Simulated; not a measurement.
The numbers below are computed, except where a source is named.
All-electron atom: Th III in [Rn] 5f1 6d1.

Level of theory: Dirac Kohn-Sham, PBE, spin-unpolarised, spherical densities, point nucleus; open shells fill j = l - 1/2 first (a radial shooting solver on a logarithmic mesh with Libxc functionals).

Energy parts (eV):
| part | energy |
|---|---|
| total | -722077.89 |
| kinetic | 875887.44 |
| electron-nucleus | -1854911.37 |
| Hartree | 269448.66 |
| exchange-correlation | -12502.62 |

Orbitals (lengths in bohr, moments of r in powers of bohr):
orbital  occ.  eigenvalue (eV)      <r>
1s1/2       2        -109825.5  0.01409
2s1/2       2        -20348.66  0.05841
2p1/2       2        -19602.94  0.04745
2p3/2       4        -16167.98  0.05741
3s1/2       2        -5104.459   0.1520
3p1/2       2        -4766.868   0.1430
3p3/2       4        -3980.077   0.1610
3d3/2       4        -3443.245   0.1390
3d5/2       6        -3281.894   0.1443
4s1/2       2        -1289.070   0.3314
4p1/2       2        -1138.230   0.3303
4p3/2       4        -935.4802   0.3663
4d3/2       4        -694.5637   0.3643
4d5/2       6        -657.0875   0.3753
4f5/2       6        -341.0981   0.3677
4f7/2       8        -331.5461   0.3732
5s1/2       2        -289.9662   0.6983
5p1/2       2        -232.6703   0.7294
5p3/2       4        -186.3356   0.8089
5d3/2       4        -102.8525   0.9169
5d5/2       6         -96.0764   0.9459
5f5/2       1         -13.7179    1.644
5f7/2       0         -13.1229    1.693
6s1/2       2         -55.4917    1.554
6p1/2       2         -39.3492    1.742
6p3/2       4         -31.8520    1.966
6d3/2       1         -13.9747    2.825
6d5/2       0         -13.3824    2.928
7s1/2       0         -14.2243    3.679
7p1/2       0         -10.6461    4.330
7p3/2       0          -9.4921    4.764

The highest occupied level is 5f5/2 at -13.718 eV. The configuration is held as typed, so some empty levels lie below it. For comparison, the ionisation energy in NIST's Atomic Spectra Database is 18.32 eV (semi-empirical). In exact Kohn-Sham theory the highest level is minus the ionisation energy, but local and semilocal functionals leave it too shallow, through self-interaction and a potential that decays too fast; potentials with the right tail come closer. The density falls to 0.001 e/bohr^3 at r = 4.13 bohr. Summed over all electrons, <r^2> = 62.63 bohr^2, which gives a Langevin (diamagnetic) susceptibility term of -49.6 x 10^-6 cm^3/mol.

Beside tabulated values, note that spin-unpolarised runs miss the spin-polarisation part of the exchange energy of open shells.

Timing: the run behind this took 0.26 s of wall time on one thread (processor not recorded).
